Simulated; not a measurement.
Isomers of C₂H₅FSi, relaxed with PBE0-D4/def2-TZVP; electronic energies, one conformer each and not always the lowest. Functionals use def2-TZVPP; CBS adds triple-zeta CCSD(T) − MP2 to the MP2 limit of def2-TZVPP and def2-QZVPP.

(1) Order them by energy at frozen-core CCSD(T)/CBS, lowest first. (Best estimate.)
A. `FC1C[SiH2]1`
B. `F[SiH]1CC1`
C. `CC[Si]F`
D. `C=C(F)[SiH3]`
E. `F/C=C/[SiH3]`

(2) How do MP2/CBS(def2), B3LYP, B2PLYP, PBE-D4 place them (kcal/mol, against `F[SiH]1CC1`)? (An estimate is asked.)

## Answers

(1) B (0.0 kcal/mol), C (2.4 kcal/mol), E (36.9 kcal/mol), D (40.1 kcal/mol), A (54.5 kcal/mol).

(2) The program gave:
```json
{"isomer": "`CC[Si]F`", "MP2/CBS(def2)": "5.9", "B3LYP": "0.8", "B2PLYP": "2.2", "PBE-D4": "2.7"}
{"isomer": "`C=C(F)[SiH3]`", "MP2/CBS(def2)": "44.9", "B3LYP": "35.9", "B2PLYP": "38.3", "PBE-D4": "37.9"}
{"isomer": "`F/C=C/[SiH3]`", "MP2/CBS(def2)": "41.2", "B3LYP": "32.9", "B2PLYP": "35.0", "PBE-D4": "34.8"}
{"isomer": "`FC1C[SiH2]1`", "MP2/CBS(def2)": "57.4", "B3LYP": "51.9", "B2PLYP": "53.8", "PBE-D4": "49.0"}
```

B3LYP here is the variant with VWN-RPA as its local correlation; programs differ in this.

Wall-clock times of runs on species here (9 atoms): PBE-D4/def2-TZVPP single point (5 runs), 1.6 to 3.6 s each; PBE0-D4/def2-TZVP vibrational analysis (5 runs), 66 s to 2.2 min each. They ran on 2 threads of various Arm Neoverse and Intel Xeon processors (where recorded). Some hosts were shared, so the times are rough. The program was a development build.
